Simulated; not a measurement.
Correlation energies from several functionals, in hartree. Species: Cd [Kr] 4d10 5s2; Cs+ [Xe]; Ge20+ [Ne] 3s2; Am [Rn] 5f7 7s2. Calculated with a radial shooting solver on a logarithmic mesh with Libxc functionals: non-relativistic Kohn-Sham, r2SCAN, spin-polarised, spherical densities, point nucleus; meta-GGA in the generalised Kohn-Sham scheme. Every spin shell is full or empty, so the densities are truly spherical. Functionals are evaluated on that one density, not self-consistently.

| functional | Cd | Cs+ | Ge20+ | Am |
|---|---|---|---|---|
| PW92 | -4.5516 | -5.2403 | -1.3171 | -10.015 |
| VWN5 | -4.5714 | -5.2625 | -1.3226 | -10.055 |
| Wigner | -2.5602 | -2.8926 | -0.65885 | -5.0404 |
| PBE | -2.5361 | -2.9505 | -0.49187 | -5.9737 |
| PBEsol | -2.8717 | -3.3319 | -0.59166 | -6.6659 |
| LYP | -2.4248 | -2.7706 | -0.58666 | -5.1551 |
| P86 | -2.8766 | -3.3453 | -0.67482 | -6.7033 |
| PW91 | -2.7390 | -3.1851 | -0.58158 | -6.3973 |
| TPSS | -2.5390 | -2.9524 | -0.49694 | -5.9714 |
| SCAN | -2.5382 | -2.9346 | -0.50790 | -6.0365 |
| r2SCAN | -2.5530 | -2.9531 | -0.51329 | -6.0478 |
| B95 | -3.0781 | -3.6077 | -0.72040 | -7.4540 |
| Tao-Mo | -2.4489 | -2.8525 | -0.45396 | -5.8567 |

Timing: 4 timed runs behind this took 0.15 to 1.2 s of wall time each, on one thread (processor not recorded).
